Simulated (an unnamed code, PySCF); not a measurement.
System: CH$_{6}$O$_{4}$Si (charge 0, singlet). 
Geometry from a B3LYP-D3(BJ)/def2-TZVP (unnamed code) optimisation:
```
Si
O 1 1.6271
C 2 1.4221 1 124.75
H 3 1.0895 2 107.89 1 173.89
H 3 1.0920 4 109.19 2 120.76
H 3 1.0932 4 108.86 5 118.89
O 1 1.6353 2 106.66 3 -48.82
H 7 0.9601 1 117.40 2 160.97
O 1 1.6356 2 106.72 3 -172.55
H 9 0.9604 1 117.18 2 36.87
O 1 1.6374 2 115.32 3 69.05
H 11 0.9605 1 117.00 2 81.72
```
Charge 0, spin multiplicity 1.

Quantity: atomisation energy (electronic, to ground-state atoms), in eV. Correlated levels leave the core frozen unless marked. Open shells are spin-unrestricted. Spin-orbit coupling is left out. Non-relativistic. The coupled-cluster limit lacks core correlation, which all-electron functionals hold. CBS(X,Y): correlation extrapolated as X^-3; Hartree-Fock from the larger set. The bracket is a focal-point correction in the basis named.

```tsv
level	program	atomisation energy (eV)
HF-D3(BJ)/def2-TZVPD	PySCF + dftd3	37.89
HF-D4/def2-TZVPD	PySCF + dftd4	37.02
PBE-D3(BJ)/def2-TZVPD	unnamed code + dftd3	51.67
PBE-D4/def2-TZVPD	unnamed code + dftd4	51.70
```

Problem. Estimate the value at RI-MP2/CBS(cc-pV(T+d)Z,cc-pV(Q+d)Z)+[CCSD(T)-MP2]/cc-pV(T+d)Z as computed with the unnamed code.

Solution. 51.47 eV, so PBE-D4/def2-TZVPD differs from it by 0.23 eV.
